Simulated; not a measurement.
Molecule: CsO (charge 0, doublet). 
Coordinates optimised at B3LYP-D3(BJ)/def2-TZVP:
```xyz
2

Cs     0.0000     0.0000    -0.3020
O      0.0000     0.0000     2.0766
```
Charge 0, spin multiplicity 2.

Property: vertical ionisation energy (to the triplet state of charge +1; each state is the SCF solution reached for its spin), in eV. Valence correlation only, unless marked. Open shells are spin-unrestricted. Spin-orbit coupling is left out. The frozen core is the preceding noble-gas configuration, with the filled d and f shells of earlier blocks. The outer core of K, Ca and their heavier congeners is not correlated, a term that matters for these elements. In def2 rows, elements after Kr have scalar-relativistic effective core potentials. 

| level | program | vertical ionisation energy (eV) |
|---|---|---|
| PBE/def2-TZVPD | unnamed code | [?] |
| r2SCAN/def2-TZVPD | unnamed code | [?] |
| PBE0/def2-TZVPD | unnamed code | 7.50 |
| BHLYP/def2-TZVPD | unnamed code | 7.21 |
| CAM-B3LYP/def2-TZVPD | unnamed code | 7.69 |
| wB97M-V/def2-TZVPD | unnamed code | 7.55 |
| CCSD/def2-SVPD | unnamed code | 7.02 |
| CCSD/def2-QZVPPD | unnamed code | 7.28 |

Fill in the missing entries.


- PBE/def2-TZVPD, vertical ionisation energy (eV): 7.82
- r2SCAN/def2-TZVPD, vertical ionisation energy (eV): 7.61
